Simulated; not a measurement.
Results of a calculation; reference values are marked as such.
The mendelevium ion Md+, 100 electrons, occupied as [Rn] 5f13 7s1. Level of theory: Dirac Kohn-Sham, exchange-only LDA, spin-unpolarised, spherical densities, finite nucleus; open shells are shared between the two j in proportion to 2j + 1; Fermi nuclear charge, rms radius 5.89 fm (a radial shooting solver on a logarithmic mesh with Libxc functionals).

Unscreened Slater integrals over Kohn-Sham orbitals (hartree). Large and small components are both included. Empty in this configuration: 6d3/2.

| integral | value |
|---|---|
| F0(7s1/2,7s1/2) | 0.25886 |
| F0(7s1/2,5f7/2) | 0.32844 |
| G3(7s1/2,5f7/2) | 0.018376 |
| F0(7s1/2,5f5/2) | 0.32955 |
| G3(7s1/2,5f5/2) | 0.016625 |
| F0(7s1/2,6p3/2) | 0.31645 |
| G1(7s1/2,6p3/2) | 0.042898 |
| F0(7s1/2,6d3/2) | 0.27589 |
| G2(7s1/2,6d3/2) | 0.11722 |
| F0(5f7/2,5f7/2) | 0.82505 |
| F2(5f7/2,5f7/2) | 0.40056 |
| F4(5f7/2,5f7/2) | 0.25944 |
| F6(5f7/2,5f7/2) | 0.18986 |
| F0(5f7/2,5f5/2) | 0.84144 |
| F2(5f7/2,5f5/2) | 0.40954 |
| F4(5f7/2,5f5/2) | 0.26561 |
| G2(5f7/2,5f5/2) | 0.40877 |
| G4(5f7/2,5f5/2) | 0.26522 |
| G6(5f7/2,5f5/2) | 0.19425 |
| F0(5f7/2,6p3/2) | 0.61942 |
| F2(5f7/2,6p3/2) | 0.25745 |
| G2(5f7/2,6p3/2) | 0.16202 |
| G4(5f7/2,6p3/2) | 0.11888 |
| F0(5f7/2,6d3/2) | 0.39676 |
| F2(5f7/2,6d3/2) | 0.10859 |
| G3(5f7/2,6d3/2) | 0.044991 |
| G5(5f7/2,6d3/2) | 0.033016 |
| F0(5f5/2,5f5/2) | 0.85865 |
| F2(5f5/2,5f5/2) | 0.41945 |
| F4(5f5/2,5f5/2) | 0.27252 |
| F0(5f5/2,6p3/2) | 0.62604 |
| F2(5f5/2,6p3/2) | 0.25463 |
| G2(5f5/2,6p3/2) | 0.15325 |
| G4(5f5/2,6p3/2) | 0.11355 |
| F0(5f5/2,6d3/2) | 0.39866 |
| F2(5f5/2,6d3/2) | 0.10470 |
| G1(5f5/2,6d3/2) | 0.056755 |
| G3(5f5/2,6d3/2) | 0.040747 |
| F0(6p3/2,6p3/2) | 0.53870 |
| F2(6p3/2,6p3/2) | 0.29196 |
| F0(6p3/2,6d3/2) | 0.37610 |
| F2(6p3/2,6d3/2) | 0.16381 |
| G1(6p3/2,6d3/2) | 0.17977 |
| G3(6p3/2,6d3/2) | 0.10967 |
| F0(6d3/2,6d3/2) | 0.30531 |
| F2(6d3/2,6d3/2) | 0.15214 |

Run time: the calculation behind this took 0.24 s on one thread (processor not recorded).
